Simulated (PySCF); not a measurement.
HO₄S, charge -1, triplet, at a GFN2-xTB geometry of the parent state (a state made from the parent by changing its charge; the spin is typed, not shown lowest) (a gas-phase anion, which may not be bound at this level); B3LYP/STO-3G (PySCF).

Input for PySCF:
```python
from pyscf import gto, scf, dft

mol = gto.Mole()
mol.atom = '''
    O    -0.62050133    1.34233342   -0.06705270
    S    -0.13544151   -0.02776763    0.02131746
    O     0.02178019   -0.49165105    1.39326587
    O    -0.77967893   -0.96380427   -0.87265814
    O     1.43686759    0.08496572   -0.51912808
    H     1.69932377    0.66953173    0.18350485
'''
mol.basis = 'sto-3g'
mol.charge = -1
mol.spin = 2
mol.verbose = 4
mol.build()

mf = dft.ROKS(mol)
mf.xc = 'b3lyp'
mf.kernel()
```

It wrote (shortened):

```
PySCF version 2.14.0

[INPUT] verbose = 4
[INPUT] num. atoms = 6
[INPUT] num. electrons = 50
[INPUT] charge = -1
[INPUT] spin (= nelec alpha-beta = 2S) = 2
[INPUT] symmetry False subgroup None
[INPUT] Mole.unit = angstrom
[INPUT] Symbol           X                Y                Z      unit          X                Y                Z       unit  Magmom
[INPUT]  1 O     -0.620501330000   1.342333420000  -0.067052700000 AA   -1.172577573628   2.536642531651  -0.126711238913 Bohr   0.0
[INPUT]  2 S     -0.135441510000  -0.027767630000   0.021317460000 AA   -0.255947359798  -0.052473215828   0.040284161071 Bohr   0.0
[INPUT]  3 O      0.021780190000  -0.491651050000   1.393265870000 AA    0.041158594041  -0.929085833355   2.632890913004 Bohr   0.0
[INPUT]  4 O     -0.779678930000  -0.963804270000  -0.872658140000 AA   -1.473379642794  -1.821326107986  -1.649084884972 Bohr   0.0
[INPUT]  5 O      1.436867590000   0.084965720000  -0.519128080000 AA    2.715286222364   0.160561940776  -0.981009894771 Bohr   0.0
[INPUT]  6 H      1.699323770000   0.669531730000   0.183504850000 AA    3.211256522263   1.265231601406   0.346773909029 Bohr   0.0

nuclear repulsion = 277.037210489406
number of shells = 18
number of NR pGTOs = 90
number of NR cGTOs = 30
basis = sto-3g
ecp = {}

******** <class 'pyscf.dft.roks.ROKS'> ********
method = ROKS
initial guess = minao
damping factor = 0
level_shift factor = 0
DIIS = <class 'pyscf.scf.diis.CDIIS'>
diis_start_cycle = 1
diis_space = 8
diis_damp = 0
SCF conv_tol = 1e-09
SCF conv_tol_grad = None
SCF max_cycles = 50
direct_scf = True
direct_scf_tol = 1e-13
num. doubly occ = 24  num. singly occ = 2
XC library pyscf.dft.libxc version 7.1.2
    S. Lehtola, C. Steigemann, M. J. T. Oliveira, and M. A. L. Marques,  SoftwareX 7, 1–5 (2018)
XC functionals = b3lyp
    P. J. Stephens, F. J. Devlin, C. F. Chabalowski, and M. J. Frisch,  J. Phys. Chem. 98, 11623 (1994)
radial grids:
    Treutler-Ahlrichs [JCP 102, 346 (1995); DOI:10.1063/1.469408] (M4) radial grids

becke partition: Becke, JCP 88, 2547 (1988); DOI:10.1063/1.454033
pruning grids: <function nwchem_prune>
grids dens level: 3
symmetrized grids: False
atomic radii adjust function: <function treutler_atomic_radii_adjust>
small_rho_cutoff = 0
Set gradient conv threshold to 3.16228e-05
tot grids = 85016
init E= -692.365927360092
  HOMO = 0.0477106177412994  LUMO = 0.10899349036543  gap/eV = 1.66759
cycle= 1 E= -689.895076220145  delta_E= 2.47  |g|= 0.934  |ddm|= 3.38

WARN: HOMO 0.544050829956102 >= LUMO 0.524601565323757

cycle= 2 E= -689.61098461393  delta_E= 0.284  |g|= 1.15  |ddm|= 2.64

WARN: HOMO 0.559861641176897 >= LUMO 0.296938730143878

cycle= 3 E= -688.738194126599  delta_E= 0.873  |g|= 1.23  |ddm|= 3.57

WARN: HOMO 0.573029262034833 >= LUMO 0.513589841456465

cycle= 4 E= -690.055139057587  delta_E= -1.32  |g|= 0.498  |ddm|= 4.58
  HOMO = 0.526708535665094  LUMO = 0.563662448495311  gap/eV = 1.00557
cycle= 5 E= -690.104102893365  delta_E= -0.049  |g|= 0.392  |ddm|=  3.8
  HOMO = 0.518344088193756  LUMO = 0.570624452844445  gap/eV = 1.42262
cycle= 6 E= -690.23068071286  delta_E= -0.127  |g|= 0.134  |ddm|=  1.4
  HOMO = 0.51890942387182  LUMO = 0.577233396340317  gap/eV = 1.58708
cycle= 7 E= -690.231957558694  delta_E= -0.00128  |g|= 0.127  |ddm|= 0.214
  HOMO = 0.518183758669801  LUMO = 0.578028435902353  gap/eV = 1.62846
cycle= 8 E= -690.232421313473  delta_E= -0.000464  |g|= 0.123  |ddm|= 0.215
  HOMO = 0.517330658210909  LUMO = 0.576964417930935  gap/eV = 1.62272
cycle= 9 E= -690.236742012703  delta_E= -0.00432  |g|= 0.0767  |ddm|= 0.128
  HOMO = 0.522119399889269  LUMO = 0.56876451161807  gap/eV = 1.26928
cycle= 10 E= -690.239024101559  delta_E= -0.00228  |g|= 0.0466  |ddm|= 0.215
  HOMO = 0.522376133196862  LUMO = 0.5679786718206  gap/eV = 1.24091
cycle= 11 E= -690.10644208355  delta_E= 0.133  |g|= 0.411  |ddm|=  1.4
  HOMO = 0.522715191839642  LUMO = 0.56771082949532  gap/eV = 1.22439
cycle= 12 E= -690.22662205363  delta_E= -0.12  |g|= 0.14  |ddm|= 0.882
  HOMO = 0.522749583208309  LUMO = 0.568101236545644  gap/eV = 1.23408
cycle= 13 E= -690.220251223588  delta_E= 0.00637  |g|= 0.171  |ddm|= 0.124
  HOMO = 0.521418752137022  LUMO = 0.56947553334369  gap/eV = 1.30769
cycle= 14 E= -690.240564051528  delta_E= -0.0203  |g|= 0.0271  |ddm|= 0.614
  HOMO = 0.523244062437734  LUMO = 0.567797775538771  gap/eV = 1.21237
cycle= 15 E= -690.23571986521  delta_E= 0.00484  |g|= 0.0913  |ddm|=  0.4
  HOMO = 0.522799873746927  LUMO = 0.568247157651375  gap/eV = 1.23668
cycle= 16 E= -690.239785207653  delta_E= -0.00407  |g|= 0.0519  |ddm|= 0.123
  HOMO = 0.522076311139941  LUMO = 0.568863267051864  gap/eV = 1.27314
cycle= 17 E= -690.240070045595  delta_E= -0.000285  |g|= 0.0512  |ddm|= 0.0685
  HOMO = 0.521215898749139  LUMO = 0.569948626958703  gap/eV = 1.32609
cycle= 18 E= -690.240178677141  delta_E= -0.000109  |g|= 0.0518  |ddm|= 0.0735
  HOMO = 0.519761763972693  LUMO = 0.57170946583226  gap/eV = 1.41357
cycle= 19 E= -690.239585599767  delta_E= 0.000593  |g|= 0.0624  |ddm|= 0.198
  HOMO = 0.51783265423916  LUMO = 0.574350548903315  gap/eV = 1.53793
cycle= 20 E= -690.241285297124  delta_E= -0.0017  |g|= 0.0431  |ddm|= 0.155
  HOMO = 0.518324871781906  LUMO = 0.57374759244831  gap/eV = 1.50813
cycle= 21 E= -690.241214858382  delta_E= 7.04e-05  |g|= 0.0449  |ddm|= 0.0192
  HOMO = 0.518246953140464  LUMO = 0.573488877528727  gap/eV = 1.50321
cycle= 22 E= -690.241905603238  delta_E= -0.000691  |g|= 0.0212  |ddm|= 0.0532
  HOMO = 0.517618676284306  LUMO = 0.573924457514996  gap/eV = 1.53216
cycle= 23 E= -690.242098736068  delta_E= -0.000193  |g|= 0.00664  |ddm|= 0.0368
  HOMO = 0.517309849701753  LUMO = 0.574330799360018  gap/eV = 1.55162
cycle= 24 E= -690.242125959  delta_E= -2.72e-05  |g|= 0.0013  |ddm|= 0.017
  HOMO = 0.517217836562242  LUMO = 0.574443062578143  gap/eV = 1.55718
cycle= 25 E= -690.242127141333  delta_E= -1.18e-06  |g|= 0.00121  |ddm|= 0.00897
  HOMO = 0.517159804232251  LUMO = 0.574519963775698  gap/eV = 1.56085
cycle= 26 E= -690.24212795455  delta_E= -8.13e-07  |g|= 0.000417  |ddm|= 0.00354
  HOMO = 0.517127971222028  LUMO = 0.574549915696857  gap/eV = 1.56253
cycle= 27 E= -690.242128091459  delta_E= -1.37e-07  |g|= 0.000178  |ddm|= 0.00318
  HOMO = 0.51712733619793  LUMO = 0.574551180254071  gap/eV = 1.56258
cycle= 28 E= -690.242128105474  delta_E= -1.4e-08  |g|= 0.000229  |ddm|= 0.00101
  HOMO = 0.517140328286023  LUMO = 0.574535643361656  gap/eV = 1.56181
cycle= 29 E= -690.242128152734  delta_E= -4.73e-08  |g|= 0.000137  |ddm|= 0.00183
  HOMO = 0.517142724861551  LUMO = 0.574532353931171  gap/eV = 1.56165
cycle= 30 E= -690.242128172998  delta_E= -2.03e-08  |g|= 0.000112  |ddm|= 0.00147
  HOMO = 0.51713096579963  LUMO = 0.574545101128707  gap/eV = 1.56232
cycle= 31 E= -690.242128194183  delta_E= -2.12e-08  |g|= 4.9e-05  |ddm|= 0.00308
  HOMO = 0.517132392832425  LUMO = 0.574544631823083  gap/eV = 1.56227
cycle= 32 E= -690.242128196071  delta_E= -1.89e-09  |g|= 2.38e-05  |ddm|= 0.000857
  HOMO = 0.517131742859321  LUMO = 0.574545285952009  gap/eV = 1.56230
cycle= 33 E= -690.24212819704  delta_E= -9.69e-10  |g|= 1.62e-05  |ddm|= 0.00053
  HOMO = 0.517130683347774  LUMO = 0.574545895542256  gap/eV = 1.56235
Extra cycle  E= -690.242128192446  delta_E= 4.59e-09  |g|= 9.82e-05  |ddm|= 0.000232
converged SCF energy = -690.242128192446
```
